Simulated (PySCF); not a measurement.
Computed spectra and the visible range. Vertical TDDFT excitations of isolated species (PySCF; the level stands beside each; core orbitals frozen in the response), one conformer each, no solvent. Relativistic effects are left out although some hold elements past zinc. Ions are computed without counter-ions or solvent.

1. `F[C@@H]1CC=CC(=S)C1`
2. `C=CO[Si@@](O)([SiH3])C=O`
3. `C=C[CH+]CCCl`
4. `CC(N)=S`
5. `O=C(NC=C1C=CC=C1)C`
6. `[GeH3][GeH2][GeH3]`
7. `Oc1ccc(Br)cc1`

Question: For which of them does the calculation put a singlet between 380 and 750 nm?

Answer: 1, 2, 3 and 5.

1. (B3LYP/def2-SVPD on a GFN2-xTB geometry) 591 nm (f 0.000); 271 nm (f 0.451); 235 nm (f 0.005); 232 nm (f 0.003); 226 nm (f 0.015). S1 lies in the visible range (380 to 750 nm), at 591 nm, dark in the vertical dipole picture (f under 0.0005); light of that wavelength is yellow, and its complementary colour is blue; a Tamm–Dancoff triplet lies at 737 nm, without intensity as long as spin–orbit coupling is left out.
2. (PBE0/def2-SVPD on a GFN2-xTB geometry) 406 nm (f 0.005); 276 nm (f 0.023); 234 nm (f 0.009); 221 nm (f 0.026); 213 nm (f 0.023). S1 lies in the visible range (380 to 750 nm), at 406 nm, f = 0.0048; light of that wavelength is violet, and its complementary colour is yellow-green; a Tamm–Dancoff triplet lies at 533 nm, without intensity as long as spin–orbit coupling is left out.
3. (wB97X-D/def2-SVPD on a GFN2-xTB geometry) 398 nm (f 0.002); 386 nm (f 0.037); 241 nm (f 0.177); 237 nm (f 0.242); 219 nm (f 0.017). 2 computed singlets (S1 to S2) lie in the visible range (380 to 750 nm), the largest f among them at 386 nm, f = 0.037; light of that wavelength is violet, and its complementary colour is yellow-green; a Tamm–Dancoff triplet lies at 465 nm, without intensity as long as spin–orbit coupling is left out.
4. (B3LYP/def2-SVPD on a PBE0-D3(BJ)/def2-SVP geometry) 370 nm (f 0.000); 251 nm (f 0.069); 239 nm (f 0.162); 222 nm (f 0.001); 202 nm (f 0.009). No computed singlet lies in the visible range (380 to 750 nm); the lowest, at 370 nm, stands 0.09 eV above its violet end (3.26 eV); a Tamm–Dancoff triplet lies at 405 nm, without intensity as long as spin–orbit coupling is left out.
5. (B3LYP/def2-SVPD on a PBE0-D3(BJ)/def2-SVP geometry) 395 nm (f 0.007); 285 nm (f 0.696); 264 nm (f 0.000); 240 nm (f 0.002); 232 nm (f 0.052). S1 lies in the visible range (380 to 750 nm), at 395 nm, f = 0.0070; light of that wavelength is violet, and its complementary colour is yellow-green; a Tamm–Dancoff triplet lies at 544 nm, without intensity as long as spin–orbit coupling is left out.
6. (CAM-B3LYP/def2-SVPD on a PBE0-D3(BJ)/def2-SVP geometry) 181 nm (f 0.303); 179 nm (f 0.332); 174 nm (f 0.053); 173 nm (f 0.008); 168 nm (f 0.136).
7. (wB97X-D/def2-SVPD on a PBE0-D3(BJ)/def2-SVP geometry) 250 nm (f 0.027); 223 nm (f 0.000); 216 nm (f 0.181); 192 nm (f 0.001); 183 nm (f 0.013).

Wall time of the runs: TDDFT wB97X-D/def2-SVPD (2 runs, 13 to 14 atoms), 21 to 57 s each; TDDFT CAM-B3LYP/def2-SVPD (11 atoms), 46 s; TDDFT PBE0/def2-SVPD (16 atoms), 58 s; TDDFT B3LYP/def2-SVPD (3 runs, 9 to 19 atoms), 17 s to 8.3 min each. They ran on one thread of various Arm Neoverse and Intel Xeon processors (where recorded). The times give a sense of scale, and aren't a controlled comparison. Some hosts were shared with other jobs.
